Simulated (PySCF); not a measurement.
NMR parameters of Au(NCMe)(SiH3)

Au(NCMe)(SiH3), C2H6AuNSi, point group C3.

Bonds: Au1-N2 2.166 Å, Au1-Si8 2.326 Å, N2-C3 1.153 Å, C3-C4 1.448 Å. C4 carries H5, H6, H7; Si8 carries H9, H10, H11.

GIAO calculations in PySCF 2.14.0 with density-fitted response routines on the PBE0-D3(BJ)/def2-SVP structure: isolated species, scalar relativity only through the core potential, equivalent atoms averaged; basis pcSseg-1 (def2-TZVP on Au).

Problem. Give the isotropic shieldings (ppm) with KT2, PBE0.

Solution. 
```
             atoms                         environment    KT2   PBE0
               Si8           silicon bonded to Au, 3 H  466.7  457.7
                N2            nitrogen bonded to C, Au   41.4   23.3
                C3               carbon bonded to C, N   82.9   70.2
                C4             carbon bonded to C, 3 H  181.8  183.4
        H9/H10/H11  hydrogen on a silicon bonded to Au  27.77  27.95
          H5/H6/H7    hydrogen on a carbon bonded to C  29.10  29.18
HOMO–LUMO gap (eV)                                   –   4.06   5.82
```

Problem. And the chemical shifts, against references computed in the same way?

Solution. 
```
     atoms  nucleus, reference     KT2    PBE0
       Si8           29Si, TMS  -105.7  -105.7
        N2            15N, NH3   222.9   242.3
        C3            13C, TMS   100.3   114.2
        C4            13C, TMS     1.4     1.1
H9/H10/H11             1H, TMS    3.41    3.31
  H5/H6/H7             1H, TMS    2.08    2.08
```

Problem. Which part of the shielding of Si8 depends on the functional?

Solution. Diamagnetic: KT2 883, PBE0 880 ppm; paramagnetic: KT2 -416, PBE0 -422 ppm.

Au is described by an effective core potential, so it has no shielding of its own here; spin–orbit effects on the atoms bonded to it, which can be large, are absent, and the values of these neighbours are rough. Experimental scales use liquid or dissolved standards, which lie at an offset from isolated NH3 (liquid NH3: subtract about 20 ppm). Unscaled 15N shifts of sp2 nitrogen come out 20 to 40 ppm too high even then.

Wall-clock times with 11 atoms in the input: PBE0/pcSseg-1 Au:def2-TZVP NMR shielding, 14 s; KT2/pcSseg-1 Au:def2-TZVP NMR shielding, 18 s. They ran on one thread (processor not recorded). The times give a sense of scale, and aren't a controlled comparison.
